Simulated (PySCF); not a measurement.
Br$_{4}$Zr, charge +2, triplet, at a GFN2-xTB geometry of the parent state (such geometries of metal compounds can be far from the true shape) (the multiplicity is a formal guess) (core potentials on Zr); DF-HF/def2-SVP in PySCF.

PySCF was given this input:
```python
from pyscf import gto, scf

mol = gto.M(
    atom='''
Zr    0.000000   -0.000000   -0.000000
Br    1.969416   -0.536613   -1.448189
Br    0.758772    0.285560    2.367811
Br   -1.067529    2.119358   -0.795304
Br   -1.660659   -1.868305   -0.124318
''',
    basis='def2-svp',
    ecp={'Zr': 'def2-svp'},
    charge=2,
    spin=2,
    verbose=4,
)

mf = scf.ROHF(mol)
mf = mf.density_fit(auxbasis='def2-universal-jkfit')
mf.kernel()
mf.analyze()
```

Output, abridged:

```
PySCF version 2.14.0

[INPUT] verbose = 4
[INPUT] num. atoms = 5
[INPUT] num. electrons = 150
[INPUT] charge = 2
[INPUT] spin (= nelec alpha-beta = 2S) = 2
[INPUT] symmetry False subgroup None
[INPUT] Mole.unit = angstrom
[INPUT] Symbol           X                Y                Z      unit          X                Y                Z       unit  Magmom
[...]
nuclear repulsion = 1306.88184532167
number of shells = 59
number of NR pGTOs = 353
number of NR cGTOs = 159
basis = def2-svp
ecp = {'Zr': 'def2-svp'}

******** <class 'pyscf.df.df_jk.DFROHF'> ********
method = DFROHF
initial guess = minao
damping factor = 0
level_shift factor = 0
DIIS = <class 'pyscf.scf.diis.CDIIS'>
diis_start_cycle = 1
diis_space = 8
diis_damp = 0
SCF conv_tol = 1e-09
SCF conv_tol_grad = None
SCF max_cycles = 50
direct_scf = False
num. doubly occ = 74  num. singly occ = 2
Set gradient conv threshold to 3.16228e-05
******** <class 'pyscf.df.df.DF'> ********
auxbasis = def2-universal-jkfit
init E= -10324.8105834401
[...]
cycle= 1 E= -10334.2179243502  delta_E= -9.41  |g|= 0.493  |ddm|= 2.96
[...]
cycle= 2 E= -10334.2582149281  delta_E= -0.0403  |g|= 0.285  |ddm|= 0.673
[...]
cycle= 3 E= -10334.2738474887  delta_E= -0.0156  |g|= 0.139  |ddm|= 0.404
[...]
cycle= 4 E= -10334.2881925832  delta_E= -0.0143  |g|= 0.0936  |ddm|= 0.308
[...]
cycle= 5 E= -10334.2927572647  delta_E= -0.00456  |g|= 0.0685  |ddm|= 0.0986
[...]
cycle= 6 E= -10334.29849978  delta_E= -0.00574  |g|= 0.0567  |ddm|= 0.161
[...]
cycle= 7 E= -10334.3009893215  delta_E= -0.00249  |g|= 0.0535  |ddm|= 0.0725
[...]
cycle= 8 E= -10334.3007427656  delta_E= 0.000247  |g|= 0.053  |ddm|= 0.00854
[...]
cycle= 9 E= -10334.2981110717  delta_E= 0.00263  |g|= 0.043  |ddm|= 0.148
[...]
cycle= 10 E= -10334.301914416  delta_E= -0.0038  |g|= 0.0391  |ddm|= 0.24
[...]
cycle= 11 E= -10334.3030994496  delta_E= -0.00119  |g|= 0.0226  |ddm|= 0.197
[...]
cycle= 12 E= -10334.3034255034  delta_E= -0.000326  |g|= 0.0157  |ddm|= 0.0926
[...]
cycle= 13 E= -10334.3028573525  delta_E= 0.000568  |g|= 0.0172  |ddm|= 0.206
[...]
cycle= 14 E= -10334.3042118549  delta_E= -0.00135  |g|= 0.0116  |ddm|= 0.131
[...]
cycle= 15 E= -10334.3048460072  delta_E= -0.000634  |g|= 0.00815  |ddm|= 0.0647
[...]
cycle= 16 E= -10334.3055292334  delta_E= -0.000683  |g|= 0.00677  |ddm|= 0.0835
[...]
cycle= 17 E= -10334.3060680542  delta_E= -0.000539  |g|= 0.0058  |ddm|= 0.0784
[...]
cycle= 18 E= -10334.3064875673  delta_E= -0.00042  |g|= 0.00519  |ddm|= 0.0715
[...]
cycle= 19 E= -10334.306783753  delta_E= -0.000296  |g|= 0.00459  |ddm|= 0.0612
[...]
cycle= 20 E= -10334.3071729546  delta_E= -0.000389  |g|= 0.00392  |ddm|= 0.129
[...]
cycle= 21 E= -10334.3071855082  delta_E= -1.26e-05  |g|= 0.00296  |ddm|= 0.00632
[...]
cycle= 22 E= -10334.3071943911  delta_E= -8.88e-06  |g|= 0.00227  |ddm|= 0.0161
[...]
cycle= 23 E= -10334.3072662706  delta_E= -7.19e-05  |g|= 0.00216  |ddm|= 0.0607
[...]
cycle= 24 E= -10334.3072761715  delta_E= -9.9e-06  |g|= 0.00227  |ddm|= 0.0225
[...]
cycle= 25 E= -10334.3072734913  delta_E= 2.68e-06  |g|= 0.00129  |ddm|= 0.0225
[...]
cycle= 26 E= -10334.30727912  delta_E= -5.63e-06  |g|= 0.00229  |ddm|= 0.00749
[...]
cycle= 27 E= -10334.3072712595  delta_E= 7.86e-06  |g|= 0.00155  |ddm|= 0.00626
[...]
cycle= 28 E= -10334.3072779744  delta_E= -6.71e-06  |g|= 0.000725  |ddm|= 0.0156
[...]
cycle= 29 E= -10334.3072814445  delta_E= -3.47e-06  |g|= 0.000422  |ddm|= 0.00947
[...]
cycle= 30 E= -10334.3072830439  delta_E= -1.6e-06  |g|= 0.000222  |ddm|= 0.00668
[...]
cycle= 31 E= -10334.3072838353  delta_E= -7.91e-07  |g|= 0.000172  |ddm|= 0.00426
[...]
cycle= 32 E= -10334.3072841903  delta_E= -3.55e-07  |g|= 0.000152  |ddm|= 0.00252
[...]
cycle= 33 E= -10334.3072845591  delta_E= -3.69e-07  |g|= 0.000117  |ddm|= 0.00231
[...]
cycle= 34 E= -10334.3072848103  delta_E= -2.51e-07  |g|= 0.000106  |ddm|= 0.00163
[...]
cycle= 35 E= -10334.3072850332  delta_E= -2.23e-07  |g|= 0.0001  |ddm|= 0.00154
[...]
cycle= 36 E= -10334.3072852576  delta_E= -2.24e-07  |g|= 9.33e-05  |ddm|= 0.00158
[...]
cycle= 37 E= -10334.3072855432  delta_E= -2.86e-07  |g|= 9.09e-05  |ddm|= 0.00221
[...]
cycle= 38 E= -10334.3072857974  delta_E= -2.54e-07  |g|= 7.93e-05  |ddm|= 0.00206
[...]
cycle= 39 E= -10334.3072863316  delta_E= -5.34e-07  |g|= 7.43e-05  |ddm|= 0.00511
[...]
cycle= 40 E= -10334.3072866589  delta_E= -3.27e-07  |g|= 5.81e-05  |ddm|= 0.00395
[...]
cycle= 41 E= -10334.3072870439  delta_E= -3.85e-07  |g|= 4.68e-05  |ddm|= 0.00674
[...]
cycle= 42 E= -10334.3072871135  delta_E= -6.96e-08  |g|= 4.97e-05  |ddm|= 0.00195
[...]
cycle= 43 E= -10334.307287121  delta_E= -7.55e-09  |g|= 5.63e-05  |ddm|= 0.000231
[...]
cycle= 44 E= -10334.3072871429  delta_E= -2.19e-08  |g|= 4.64e-05  |ddm|= 0.000798
[...]
cycle= 45 E= -10334.3072871709  delta_E= -2.8e-08  |g|= 2.15e-05  |ddm|= 0.00138
[...]
cycle= 46 E= -10334.3072871978  delta_E= -2.69e-08  |g|= 2.42e-05  |ddm|= 0.002
[...]
cycle= 47 E= -10334.3072871998  delta_E= -2.09e-09  |g|= 9.04e-06  |ddm|= 0.000599
[...]
cycle= 48 E= -10334.3072872009  delta_E= -1.02e-09  |g|= 7.91e-06  |ddm|= 0.000183
[...]
cycle= 49 E= -10334.3072872008  delta_E= 7.09e-11  |g|= 6.43e-06  |ddm|= 5.88e-05
[...]
Extra cycle  E= -10334.3072872009  delta_E= -1.2e-10  |g|= 6.73e-06  |ddm|= 4.4e-05
converged SCF energy = -10334.3072872009
**** SCF Summaries ****
Total Energy =                      -10334.307287200908831
Nuclear Repulsion Energy =            1306.881845321668152
One-electron Energy =               -16958.794552717776241
Two-electron Energy =                 5317.605420195200168
Two-electron Coulomb Energy =         5681.011364942535693
DFT Exchange-Correlation Energy =     -363.405944747335525
HOMO-LUMO gap [eV] =                     9.048292787536397
**** MO energy ****
                Roothaan           | alpha              | beta
[...]
WARN: System has nonzero charge 2; the dipole moment is origin-dependent.
Location of origin: [0. 0. 0.]

Dipole moment(X, Y, Z, Debye):  1.60581, -0.96152, -4.29124
```
